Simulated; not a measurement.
Species: CH$_{3}$F$_{3}$Si, charge 0, singlet. CH3F3Si (trifluoro(methyl)silane, SMILES C[Si](F)(F)F).
B3LYP-D3(BJ)/def2-TZVP minimum from the program:
```xyz
8

C      1.7744    -0.2755     0.0645
Si    -0.0355     0.0055    -0.0013
F     -0.7366    -0.9325    -1.0689
F     -0.3834     1.5007    -0.3943
F     -0.7252    -0.2818     1.3962
H      1.9919    -1.3094     0.3364
H      2.2370     0.3792     0.8045
H      2.2290    -0.0724    -0.9062
```
Charge 0, spin multiplicity 1.

Wanted: atomisation energy (electronic, to ground-state atoms), in kcal/mol. UHF or UKS for unpaired electrons; spin-orbit terms are left out. CBS(X,Y): correlation extrapolated as X^-3, Hartree-Fock from the larger set. A bracket is a step between two methods taken in the basis named. Functionals run without relativity, which enters their misses. Double hybrids freeze cores in their MP2 part. '+ core + X2C': CCSD(T) terms for core correlation (cc-pwCVTZ, 1s frozen past Ne) and scalar relativity (cc-pVTZ-DK). For partners of very few electrons the exact lower level stands in for a higher one.

CCSD(T)/CBS(cc-pV(T+d)Z,cc-pV(Q+d)Z) + [CCSDT(Q) - CCSD(T)]/cc-pV(D+d)Z + core + X2C gives 822.6 kcal/mol.

**Question.** What does PBE/def2-TZVPD give here, and how do the other levels compare?

**Answer.** PBE gives 818.8 kcal/mol, 3.8 kcal/mol below it. Differences of the others: B3LYP/def2-TZVPD -19.1; PBE0/def2-TZVPD -18.5; wB97M-V/def2-TZVPD -7.2; B2PLYP/def2-TZVPD -16.0; CCSD(T)/CBS(cc-pV(T+d)Z,cc-pV(Q+d)Z) + core + X2C -0.7 kcal/mol. Nearer than PBE: CCSD(T)/CBS(cc-pV(T+d)Z,cc-pV(Q+d)Z) + core + X2C.
